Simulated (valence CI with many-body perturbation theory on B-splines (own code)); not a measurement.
## Md87+: electric-dipole lines

Method: relativistic CI+MBPT: four valence electrons over a frozen Dirac-Fock core [Ne], radial functions for each j: 11 s, 11 p, 9 d, 7 f, 5 g, 2 h, 1 i, with the one-electron correlation potential Σ1, the two-electron term Σ2, the three-electron term Σ3, Breit, model QED; selected CI, second order for the rest (own B-spline code, finite nucleus).

The last digits are not significant, and no measured levels were compared; by estimate large intervals hold to a few tenths of a per cent, small ones and those within an open d or f shell to about a per cent.

Lines 101 to 150 of 275 in falling wavelength, among levels below 4531.4 eV, chosen from the strongest by gf and those to the six lowest levels. Wavelengths and rates use the calculated energies. Electric multipoles are in the length gauge, E1 and E2 with the static RPA response of the core. Weak lines are less certain than strong ones. Lines between different terms over intervals too small for the method are left out, as are lines whose strength nearly cancels. The highest levels of a list are the least certain.

Levels are named by their leading jj configuration (3d3/2^4 stands for four electrons in 3d with j = 3/2), which in mixed levels can hold well under half, so a name can repeat and another be missing. Letters in brackets count levels of one name in rising energy.

```csv
λ vac (Å),Upper,Lower,A (s⁻¹),S (a.u.)
17.61,(3s 3p1/2 3p3/2 3d5/2) J=2 [c],(3s 3p1/2 3p3/2^2) J=2 [b],5.57e+11,7.50e-03
17.60,(3s 3p1/2 3p3/2 3d5/2) J=1 [b],(3s 3p1/2 3p3/2^2) J=0,9.83e+11,7.94e-03
17.56,(3s 3p1/2 3p3/2 3d5/2) J=3 [d],(3s 3p1/2 3p3/2^2) J=2 [b],1.75e+12,3.27e-02
17.52,(3s^2 3p3/2 3d5/2) J=3,(3s^2 3p3/2^2) J=2,2.93e+12,5.45e-02
17.44,(3s^2 3d3/2 3d5/2) J=4,(3s^2 3p3/2 3d3/2) J=3,1.62e+12,3.82e-02
17.43,(3s 3p1/2 3p3/2 3d5/2) J=4 [c],(3s 3p1/2 3p3/2^2) J=3,1.41e+12,3.33e-02
17.28,(3s 3p1/2 3p3/2 3d5/2) J=3 [b],(3s 3p1/2 3p3/2^2) J=2 [a],2.34e+11,4.17e-03
17.21,(3s 3p1/2^2 3d5/2) J=2,(3s 3p1/2^2 3p3/2) J=2,2.20e+11,2.77e-03
16.87,(3s 3p1/2 3p3/2 3d5/2) J=3 [d],(3s 3p1/2 3p3/2^2) J=3,1.32e+11,2.19e-03
16.80,(3s 3p1/2 3p3/2 3d5/2) J=3 [c],(3s 3p1/2 3p3/2^2) J=2 [a],2.85e+11,4.68e-03
9.002,(3s^2 3p3/2^2) J=2,(3s^2 3p1/2 3d3/2) J=2,4.92e+09,8.87e-06
8.959,(3s^2 3p3/2^2) J=2,(3s 3p1/2^2 3p3/2) J=1,4.33e+10,7.68e-05
8.768,(3s^2 3p3/2^2) J=0,(3s 3p1/2^2 3p3/2) J=1,3.91e+10,1.30e-05
8.757,(3s^2 3p3/2^2) J=2,(3s 3p1/2^2 3p3/2) J=2,1.47e+10,2.43e-05
6.416,(3s 3p1/2 3p3/2 3d3/2) J=2 [a],(3s^2 3p1/2 3d3/2) J=2,7.90e+11,5.15e-04
6.404,(3s 3p1/2 3p3/2^2) J=2 [a],(3s^2 3p1/2 3p3/2) J=2,1.52e+11,9.88e-05
6.394,(3s 3p1/2 3p3/2 3d3/2) J=2 [a],(3s 3p1/2^2 3p3/2) J=1,7.92e+11,5.11e-04
6.393,(3s 3p1/2 3p3/2 3d5/2) J=2 [a],(3s^2 3p1/2 3d5/2) J=2,4.75e+12,3.06e-03
6.383,(3s 3p1/2 3p3/2 3d3/2) J=1 [a],(3s^2 3p1/2 3d3/2) J=2,4.66e+11,1.80e-04
6.371,(3s 3p1/2 3p3/2 3d3/2) J=0,(3s 3p1/2^2 3p3/2) J=1,3.26e+11,4.16e-05
6.363,(3s 3p1/2 3p3/2^2) J=2 [a],(3s^2 3p1/2 3p3/2) J=1,8.93e+12,5.68e-03
6.361,(3s 3p1/2 3p3/2 3d3/2) J=1 [a],(3s 3p1/2^2 3p3/2) J=1,3.03e+08,1.16e-07
6.356,(3s 3p1/2 3p3/2 3d3/2) J=2 [c],(3s^2 3p1/2 3d3/2) J=1,4.19e+12,2.66e-03
6.354,(3s 3p1/2 3p3/2 3d3/2) J=3 [a],(3s^2 3p1/2 3d3/2) J=2,5.27e+11,4.67e-04
6.319,(3s 3p1/2 3d3/2^2) J=2 [a],(3s 3p1/2^2 3d3/2) J=2,1.54e+12,9.57e-04
6.311,(3s 3p1/2 3p3/2 3d5/2) J=3 [b],(3s^2 3p1/2 3d5/2) J=3,4.56e+12,3.96e-03
6.307,(3s 3p1/2 3p3/2^2) J=3,(3s^2 3p1/2 3p3/2) J=2,6.20e+12,5.37e-03
6.290,(3s 3p1/2 3p3/2 3d3/2) J=2 [a],(3s 3p1/2^2 3p3/2) J=2,4.75e+10,2.92e-05
6.289,(3s 3p1/2 3p3/2 3d5/2) J=4 [b],(3s^2 3p1/2 3d5/2) J=3,2.99e+12,3.30e-03
6.271,(3s 3p1/2 3p3/2 3d5/2) J=2 [b],(3s^2 3p1/2 3d5/2) J=3,5.92e+12,3.60e-03
6.267,(3p1/2^2 3p3/2^2) J=2,(3s^2 3p1/2 3d3/2) J=2,7.98e+11,4.84e-04
6.259,(3s 3p1/2 3p3/2 3d3/2) J=1 [a],(3s 3p1/2^2 3p3/2) J=2,7.26e+11,2.64e-04
6.257,(3s 3p1/2 3p3/2 3d3/2) J=2 [d],(3s^2 3p1/2 3d3/2) J=1,1.98e+13,1.20e-02
6.247,(3s 3p1/2 3p3/2 3d5/2) J=3 [c],(3s^2 3p1/2 3d5/2) J=3,1.90e+12,1.60e-03
6.246,(3p1/2^2 3p3/2^2) J=2,(3s 3p1/2^2 3p3/2) J=1,1.10e+13,6.64e-03
6.236,(3s 3p1/2 3p3/2 3d5/2) J=4 [c],(3s^2 3p1/2 3d5/2) J=3,1.42e+13,1.53e-02
6.235,(3s 3p1/2 3p3/2 3d3/2) J=1 [d],(3s^2 3p1/2 3d3/2) J=1,6.98e+12,2.50e-03
6.234,(3s 3p1/2 3p3/2 3d5/2) J=3 [c],(3s^2 3p1/2 3d5/2) J=2,2.34e+13,1.96e-02
6.233,(3s 3p1/2 3p3/2^2) J=0,(3s^2 3p1/2 3p3/2) J=1,8.83e+12,1.06e-03
6.231,(3s 3p1/2 3p3/2 3d3/2) J=3 [a],(3s 3p1/2^2 3p3/2) J=2,8.34e+11,6.97e-04
6.218,(3s^2 3d3/2^2) J=0 [a],(3s^2 3p1/2 3d3/2) J=1,1.57e+13,1.86e-03
6.216,(3s 3p1/2 3p3/2^2) J=2 [b],(3s^2 3p1/2 3p3/2) J=2,1.58e+13,9.39e-03
6.214,(3s 3p1/2 3p3/2 3d3/2) J=2 [b],(3s^2 3p1/2 3d3/2) J=2,1.25e+13,7.43e-03
6.212,(3s 3p1/2 3p3/2 3d5/2) J=1 [b],(3s^2 3p1/2 3d5/2) J=2,1.02e+13,3.62e-03
6.211,(3s 3p1/2 3d3/2^2) J=3,(3s 3p1/2^2 3d3/2) J=2,1.10e+12,9.07e-04
6.203,(3s 3p1/2^2 3p3/2) J=1,(3s^2 3p1/2^2) J=0,7.10e+12,2.51e-03
6.200,(3s 3p1/2 3p3/2^2) J=1 [a],(3s^2 3p1/2 3p3/2) J=2,2.52e+10,8.89e-06
6.193,(3s 3p1/2 3p3/2 3d3/2) J=2 [b],(3s 3p1/2^2 3p3/2) J=1,2.62e+12,1.54e-03
6.185,(3p1/2^2 3p3/2 3d3/2) J=1,(3s 3p1/2^2 3d3/2) J=2,5.40e+12,1.89e-03
6.178,(3s 3p1/2 3p3/2^2) J=2 [b],(3s^2 3p1/2 3p3/2) J=1,2.76e+12,1.61e-03
```

Time and hardware: the calculation behind this needed 3.5 min of wall time on one thread of Arm Neoverse V1. The host was shared with other jobs.
